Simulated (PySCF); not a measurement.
The group X on SiH2Cl-X is varied. All species are isolated molecules in the gas phase. One relaxed conformer stands for each flexible species; it need not be the lowest. Strings in code marks are SMILES. All members: neutral, multiplicity 1. Level: PBE0-D4/def2-TZVP (PySCF), beside PBE-D3(BJ)/def2-TZVP // PBE0-D4/def2-TZVP (PySCF) at the same geometries. 

```csv
species,"HOMO–LUMO gap, PBE (eV)","HOMO–LUMO gap, PBE0-D4 (eV)"
`O=C[SiH2]Cl` (O–C–Si–Cl torsion 180°),2.80,5.40
"`NC(=O)[SiH2]Cl` (H–N–C–Si torsion 0°, O–C–Si–Cl torsion -180°)",4.36,6.83
`Cl[SiH2][GeH3]`,5.69,7.71
"`OC[SiH2]Cl` (H–O–C–Si torsion -176°, O–C–Si–Cl torsion 67°)",6.05,withheld
`N[SiH2]Cl` (H–N–Si–Cl torsion 73°),6.16,8.44
`[SiH3]O[SiH2]Cl` (Si–O–Si–Cl torsion 41°),6.41,8.68
`Cl[SiH2]Cl`,6.84,9.15
`F[SiH2]Cl`,7.04,9.33
```

**Question.** Fit y = a + b·x, y being the HOMO–LUMO gap at the first level, to the 7 complete rows by least squares, with x = the PBE value in eV. Give a, b and the rms residual, and predict the withheld value.

**Answer.** Means of the 7 rows: x̄ = 5.6143, ȳ = 7.9343 eV. Σ(x − x̄)² = 13.965 and Σ(x − x̄)(y − ȳ) = 12.85, so b = 0.920 and a = ȳ − b·x̄ = 2.769 eV. The rms residual is 0.124 eV. At x = 6.05 the line gives 8.34 eV. The run for `OC[SiH2]Cl` (H–O–C–Si torsion -176°, O–C–Si–Cl torsion 67°) gave 8.67 eV, so the line is off by 0.33 eV, more than twice the rms residual.

Codes: PySCF.
